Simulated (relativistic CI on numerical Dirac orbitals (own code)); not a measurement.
# Energy levels of Cf⁹⁵⁺

Calculated at this level of theory: Dirac-Coulomb-Breit CI, orbitals from a KLI potential per configuration, QED by a radiative potential, unscaled Slater integrals (own radial code, finite nucleus).

Configurations in the expansion (outside the closed core 1s2): 2s, 2p, 3s, 3p, 3d, 4s, 4p, 4d, 4f, 5s, 5p, 5d, 5f, 5g, 6s, 6p, 6d. Levels of other configurations are missing.

The lowest level is 2s 2S_1/2, with 100 % of that term; Hund's rules for 2s give 2S with J = 1/2, in agreement.

| No. | Configuration | Term | J | E (Ry) | % | Landé g | jj configuration (%) |
| --- | --- | --- | --- | --- | --- | --- | --- |
| 1 | 2s | 2S | 1/2 | 0.00 | 100 | 1.902 | 2s (100) |
| 2 | 2p | 2P° | 1/2 | 23.14 | 100 | 0.565 | 2p1/2 (100) |
| 3 | 2p | 2P° | 3/2 | 444.22 | 100 | 1.266 | 2p3/2 (100) |
| 4 | 3s | 2S | 1/2 | 1624.00 | 100 | 1.959 | 3s (100) |
| 5 | 3p | 2P° | 1/2 | 1629.83 | 100 | 0.623 | 3p1/2 (100) |
| 6 | 3p | 2P° | 3/2 | 1755.81 | 100 | 1.303 | 3p3/2 (100) |
| 7 | 3d | 2D | 3/2 | 1756.51 | 100 | 0.769 | 3d3/2 (100) |
| 8 | 3d | 2D | 5/2 | 1787.08 | 100 | 1.172 | 3d5/2 (100) |
| 9 | 4s | 2S | 1/2 | 2170.77 | 100 | 1.979 | 4s (100) |
| 10 | 4p | 2P° | 1/2 | 2173.04 | 100 | 0.642 | 4p1/2 (100) |
| 11 | 4p | 2P° | 3/2 | 2225.45 | 100 | 1.317 | 4p3/2 (100) |
| 12 | 4d | 2D | 3/2 | 2225.77 | 100 | 0.782 | 4d3/2 (100) |
| 13 | 4f | 2F° | 5/2 | 2238.78 | 100 | 0.841 | 4f5/2 (100) |
| 14 | 4d | 2D | 5/2 | 2238.80 | 100 | 1.184 | 4d5/2 (100) |
| 15 | 4f | 2F° | 7/2 | 2244.93 | 100 | 1.127 | 4f7/2 (100) |
| 16 | 5s | 2S | 1/2 | 2415.52 | 100 | 1.988 | 5s (100) |
| 17 | 5p | 2P° | 1/2 | 2416.63 | 100 | 0.651 | 5p1/2 (100) |
| 18 | 5p | 2P° | 3/2 | 2443.09 | 100 | 1.323 | 5p3/2 (100) |
| 19 | 5d | 2D | 3/2 | 2443.25 | 100 | 0.789 | 5d3/2 (100) |
| 20 | 5f | 2F° | 5/2 | 2449.93 | 100 | 0.847 | 5f5/2 (100) |
| 21 | 5d | 2D | 5/2 | 2449.93 | 100 | 1.190 | 5d5/2 (100) |
| 22 | 5g | 2G | 7/2 | 2453.08 | 100 | 0.879 | 5g7/2 (100) |
| 23 | 5f | 2F° | 7/2 | 2453.09 | 100 | 1.133 | 5f7/2 (100) |
| 24 | 5g | 2G | 9/2 | 2454.94 | 100 | 1.101 | 5g9/2 (100) |
| 25 | 6s | 2S | 1/2 | 2545.20 | 100 | 1.992 | 6s (100) |
| 26 | 6p | 2P° | 1/2 | 2545.83 | 100 | 0.656 | 6p1/2 (100) |
| 27 | 6p | 2P° | 3/2 | 2560.96 | 100 | 1.327 | 6p3/2 (100) |
| 28 | 6d | 2D | 3/2 | 2561.05 | 100 | 0.792 | 6d3/2 (100) |
| 29 | 6d | 2D | 5/2 | 2564.92 | 100 | 1.193 | 6d5/2 (100) |

Energies count from the lowest computed level; ° marks odd parity. Filled j subshells are mostly left out of the jj labels.

The mean weight of the leading LS term, summed over parents, in these 29 levels is 100 %, and that of the leading jj configuration (from the same eigenvectors) 100 %.

At this charge energies of transitions that change n are usually good to better than 1 %, and those within a shell (Δn = 0) to a few per cent.

Run time: the calculation behind this needed 0.73 s of wall time on one thread (processor not recorded).
